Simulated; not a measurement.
Reactions of `C[SiH2]N=CF`.

Computed with an electronic-structure code on PBE0-D4/def2-TZVP structures; ΔE is electronic, products minus reactants. CCSD(T)/CBS adds triple-zeta CCSD(T) − MP2 to the extrapolated MP2 energy (def2 sets, frozen cores). This one scheme is used for every species. Double bonds are as drawn, so ΔE can hold a change between cis and trans. Functionals use def2-TZVPP. def2 core potentials past Kr. For Ga, Sb, Se, Te outer-core shells are correlated without core-valence functions, which leaves a few kJ/mol of doubt a bond. Scalar relativity is left out up to krypton. Each species was taken in one conformer, which may not be the lowest.

```json
{"reaction": "`C[SiH2]/N=C/F` + `C=C=C` → `C=C=C[SiH2]C` + `N=CF`", "B2PLYP (kJ/mol)": "43", "MP2/CBS(def2) (kJ/mol)": "38", "CCSD(T)/CBS(def2) (kJ/mol)": "38"}
{"reaction": "`C[SiH2]/N=C/F` + `O[SiH3]` → `C[SiH2]O[SiH3]` + `N=CF`", "B2PLYP (kJ/mol)": "-57", "MP2/CBS(def2) (kJ/mol)": "-55", "CCSD(T)/CBS(def2) (kJ/mol)": "-59"}
{"reaction": "`C[SiH2]/N=C/F` + `BCO[SiH3]` → `BC(C)O[SiH3]` + `F/C=N/[SiH3]`", "B2PLYP (kJ/mol)": "49", "MP2/CBS(def2) (kJ/mol)": "48", "CCSD(T)/CBS(def2) (kJ/mol)": "46"}
{"reaction": "`C[SiH2]/N=C/F` + `[F][GaH][SeH]` → `C[Se][GaH][F]` + `F/C=N/[SiH3]`", "B2PLYP (kJ/mol)": "53", "MP2/CBS(def2) (kJ/mol)": "54", "CCSD(T)/CBS(def2) (kJ/mol)": "54"}
{"reaction": "`C[SiH2]/N=C/F` + `[SiH3][TeH]` → `C[SiH2][Te][SiH3]` + `N=CF`", "B2PLYP (kJ/mol)": "-6", "MP2/CBS(def2) (kJ/mol)": "-23", "CCSD(T)/CBS(def2) (kJ/mol)": "-17"}
{"reaction": "`C[SiH2]/N=C/F` + `N[SiH3]` → `C[SiH2]N[SiH3]` + `N=CF`", "B2PLYP (kJ/mol)": "-1", "MP2/CBS(def2) (kJ/mol)": "-3", "CCSD(T)/CBS(def2) (kJ/mol)": "-7"}
{"reaction": "`C[SiH2]/N=C/F` + `[SH][SbH2]` → `C[SiH2][S][SbH2]` + `N=CF`", "B2PLYP (kJ/mol)": "-5", "MP2/CBS(def2) (kJ/mol)": "-17", "CCSD(T)/CBS(def2) (kJ/mol)": "-15"}
{"reaction": "`C[SiH2]/N=C/F` + `CC(=O)O` → `C[SiH2]OC(C)=O` + `N=CF`", "B2PLYP (kJ/mol)": "-30", "MP2/CBS(def2) (kJ/mol)": "-30", "CCSD(T)/CBS(def2) (kJ/mol)": "-34"}
```

Largest T1 diagnostic: 0.015, for `CC(=O)O`.

Wall times of runs on species here (5 to 14 atoms): PBE0-D4/def2-TZVPP single point (19 runs), 0.6 to 6.5 s each on 2 to 4 threads, plus one NVIDIA H100 GPU for one of the runs; PBE0-D4/def2-TZVP relaxation (19 runs), 4 s to 2 min each on 2 to 4 threads, plus one NVIDIA H100 GPU for one of the runs; CCSD(T)/def2-TZVPP single point (19 runs), 3.6 s to 4.7 min each on 2 to 4 threads, plus one NVIDIA H100 GPU for 3 of the runs; PBE0-D4/def2-TZVP vibrational analysis (16 runs), 15 s to 6.1 min each on 2 to 4 threads. They ran on various AMD EPYC, Arm Neoverse and Intel Xeon processors (where recorded). Some hosts and some GPUs were shared, and the program was a development build.
